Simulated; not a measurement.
Species: Es XIII. Configuration: [Hg] 5f5 6p2.

All-electron calculation, scalar-relativistic Kohn-Sham, PBE, spin-polarised, spherical densities, finite nucleus; open shells are filled with parallel spins first (spin-orbit coupling, left out, can overturn this in heavy ions); Fermi nuclear charge, rms radius 5.85 fm (estimated from 0.836 A^(1/3) + 0.57 fm). Program: a radial shooting solver on a logarithmic mesh with Libxc functionals.

Energy parts (eV):
part                       energy
total                  -918512.40
kinetic                1116436.51
electron-nucleus      -2339819.88
Hartree                 319343.45
exchange-correlation    -14472.48

Orbitals (lengths in bohr, moments of r in powers of bohr):
1s up: occ. 1; eigenvalue (eV) -139203.8; <r> 0.01220
1s down: occ. 1; eigenvalue (eV) -139203.7; <r> 0.01220
2s up: occ. 1; eigenvalue (eV) -26964.98; <r> 0.05115
2s down: occ. 1; eigenvalue (eV) -26964.87; <r> 0.05115
2p up: occ. 3; eigenvalue (eV) -21819.99; <r> 0.04873
2p down: occ. 3; eigenvalue (eV) -21819.84; <r> 0.04873
3s up: occ. 1; eigenvalue (eV) -7126.824; <r> 0.1322
3s down: occ. 1; eigenvalue (eV) -7125.742; <r> 0.1322
3p up: occ. 3; eigenvalue (eV) -5722.221; <r> 0.1382
3p down: occ. 3; eigenvalue (eV) -5721.068; <r> 0.1382
3d up: occ. 5; eigenvalue (eV) -4637.040; <r> 0.1262
3d down: occ. 5; eigenvalue (eV) -4636.111; <r> 0.1262
4s up: occ. 1; eigenvalue (eV) -2048.656; <r> 0.2840
4s down: occ. 1; eigenvalue (eV) -2047.896; <r> 0.2840
4p up: occ. 3; eigenvalue (eV) -1590.767; <r> 0.3091
4p down: occ. 3; eigenvalue (eV) -1590.105; <r> 0.3091
4d up: occ. 5; eigenvalue (eV) -1177.360; <r> 0.3194
4d down: occ. 5; eigenvalue (eV) -1176.615; <r> 0.3193
4f up: occ. 7; eigenvalue (eV) -757.1732; <r> 0.3095
4f down: occ. 7; eigenvalue (eV) -756.0702; <r> 0.3093
5s up: occ. 1; eigenvalue (eV) -631.8716; <r> 0.5754
5s down: occ. 1; eigenvalue (eV) -628.5078; <r> 0.5741
5p up: occ. 3; eigenvalue (eV) -484.1366; <r> 0.6482
5p down: occ. 3; eigenvalue (eV) -479.9927; <r> 0.6463
5d up: occ. 5; eigenvalue (eV) -340.5894; <r> 0.7361
5d down: occ. 5; eigenvalue (eV) -335.7299; <r> 0.7329
6s up: occ. 1; eigenvalue (eV) -246.1038; <r> 1.136
6s down: occ. 1; eigenvalue (eV) -239.9645; <r> 1.139
5f up: occ. 5; eigenvalue (eV) -203.4709; <r> 0.9016
6p up: occ. 2; eigenvalue (eV) -199.7371; <r> 1.300
5f down: occ. 0; eigenvalue (eV) -197.8482; <r> 0.8983
6p down: occ. 0; eigenvalue (eV) -194.1044; <r> 1.310

The highest occupied level is 6p up at -199.74 eV. For comparison, the ionisation energy in NIST's Atomic Spectra Database is 231 eV (theoretical). In exact Kohn-Sham theory the highest level is minus the ionisation energy, but local and semilocal functionals leave it too shallow, through self-interaction and a potential that decays too fast; potentials with the right tail come closer. The electron density at the nucleus is 1.256e+07 e/bohr^3 (large components only). The spin density at the nucleus is -94.9 e/bohr^3 (1s -9.0, 2s -1.5, 3s -30.7, 4s 33.2, 5s -106.9, 6s 20.1). Spin moment in Bohr magnetons: 7.

Time and hardware: the run behind this took 0.41 s (wall time) on one thread (processor not recorded).
